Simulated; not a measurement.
Results of a calculation; reference values are marked as such.
Pu40+, configuration [Kr] 4d10 4f7 7f1 (not the ground configuration).

Code: a radial shooting solver on a logarithmic mesh with Libxc functionals. Model: scalar-relativistic Kohn-Sham, SCAN, spin-polarised, spherical densities, finite nucleus; open shells are filled with parallel spins first (spin-orbit coupling, left out, can overturn this in heavy ions); meta-GGA in the generalised Kohn-Sham scheme; Fermi nuclear charge, rms radius 5.8948 fm.

Energy parts (hartree):
| part | energy |
|---|---|
| total | -28595.7836 |
| kinetic | 34053.1620 |
| electron-nucleus | -69457.8276 |
| Hartree | 7236.1155 |
| exchange-correlation | -427.2336 |

Orbitals (lengths in bohr, moments of r in powers of bohr; r(max) is where P^2 peaks; r(90%) holds 90 % of the orbital's charge):
orbital,occ.,eigenvalue (hartree),r(90%),r(max)
1s up,1,-4554.027,0.0245,0.007815
1s down,1,-4554.028,0.0245,0.007815
2s up,1,-907.7620,0.0867,0.04669
2s down,1,-907.7311,0.0867,0.04669
2p up,3,-759.0833,0.0851,0.04014
2p down,3,-759.0556,0.0851,0.04014
3s up,1,-274.6127,0.210,0.1321
3s down,1,-274.1823,0.209,0.1320
3p up,3,-233.2934,0.220,0.1353
3p down,3,-232.8015,0.220,0.1352
3d up,5,-198.6595,0.207,0.1109
3d down,5,-198.2442,0.206,0.1107
4s up,1,-110.2610,0.425,0.2892
4s down,1,-109.5249,0.426,0.2894
4p up,3,-96.03096,0.456,0.3073
4p down,3,-95.34807,0.457,0.3077
4d up,5,-82.46038,0.471,0.3062
4d down,5,-81.75766,0.473,0.3068
4f up,7,-69.16553,0.454,0.2572
7f up,1,-19.13234,2.00,1.597

The highest occupied level is 7f up at -520.62 eV. The electron density at the nucleus is 8.01e+06 e/bohr^3 (large components only). The density falls to 0.001 e/bohr^3 at r = 2.38 bohr. Summed over all electrons, <r^2> = 5.606 bohr^2, which gives a Langevin (diamagnetic) susceptibility term of -4.44 x 10^-6 cm^3/mol. The spin density at the nucleus is -189.0 e/bohr^3 (1s -0.1, 2s -56.3, 3s -429.4, 4s 296.8).

Empty levels of this run are not shown, since the potential may be unsettled where no density lies.

Cost: the calculation behind this needed 0.22 s (wall time) on one thread (processor not recorded).
